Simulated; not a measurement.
```yaml
crystal:
  periodic: [false, false, false]
  atoms:
    - {symbol: Cd, position_ang: [-1.891717, 0.502022, -1.600578]}
    - {symbol: Cd, position_ang: [1.891597, -0.504380, 1.600091]}
    - {symbol: Se, position_ang: [0.000120, 0.002368, 0.000487]}
basis:
  gaussian: {orbitals: def2-TZVPD}
hamiltonian: {xc: {name: HSE06}}
correlation: {method: rpa}
kpoints: {mp_grid: {grid: [2, 2, 2]}}
```

```sh
$ dft run in.yaml --threads 4 --pin off --events-out ev --progress --plain --max-ram 3916MiB
```

Output, abridged:

```
Error: invalid value for `basis.gaussian`: such a run doesn't read kpoints; remove what it names
```

In this input the input holds a key that doesn't belong there. The program refused the input.

Cost: the run behind this (3 atoms in its input) lasted 0.05 s of wall time on 4 threads of Arm Neoverse V2. The host was shared with other jobs. The program was a development build.
